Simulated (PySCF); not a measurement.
Geometries of 2 isomers of C4H10OSi, from PySCF, PBE0-D3(BJ)/def2-SVP geometry optimisation, gas phase. One conformer each, no zero-point energy, no frequencies.

Question: Which is lower in electronic energy at this level?
A.
```xyz
16
angstrom
C     -2.858   -0.436   -0.423
Si    -1.389    0.241    0.500
O     -0.038   -0.556   -0.086
C      1.236   -0.331    0.414
C      2.377   -0.460   -0.534
C      1.989    0.897   -0.004
H     -2.942   -1.523   -0.274
H     -2.758   -0.244   -1.503
H     -3.789    0.036   -0.073
H     -1.515    0.000    1.974
H     -1.249    1.717    0.283
H      1.387   -0.690    1.441
H      3.304   -0.923   -0.185
H      2.112   -0.684   -1.570
H      1.479    1.574   -0.695
H      2.639    1.391    0.723
```
B.
```xyz
16
angstrom
C      2.392   -0.749   -0.813
C      1.360    0.307   -0.486
O      0.876    0.123    0.824
Si    -0.712    0.054    1.291
C     -2.066   -0.466    0.154
C     -2.038    1.062    0.504
H      1.942   -1.752   -0.792
H      3.208   -0.725   -0.076
H      2.819   -0.579   -1.813
H      1.805    1.315   -0.560
H      0.538    0.270   -1.227
H     -0.738   -0.270    2.732
H     -1.852   -0.713   -0.893
H     -2.921   -1.039    0.533
H     -1.797    1.729   -0.333
H     -2.879    1.445    1.094
```

Answer: A. That is `C1CC1O[SiH2]C`, 9.4 kcal/mol below the other.

```
       SMILES                     atoms numbered as above      E (Eh)  relative (kcal/mol)  relative (kJ/mol)  dipole (D)
C[SiH2]OC1CC1  [CH3:1][SiH2:2][O:3][CH:4]1[CH2:5][CH2:6]1  -522.51640                  0.0                0.0        0.37
 CCO[SiH]1CC1  [CH3:1][CH2:2][O:3][SiH:4]1[CH2:5][CH2:6]1  -522.50143                  9.4               39.3        1.05
```

Time and hardware: of two timed runs behind this (PBE0-D3(BJ)/def2-SVP geometry optimisation; inputs of 16 atoms), the shorter needed 76 s of wall time and the longer 2.8 min, on one thread (processor not recorded).
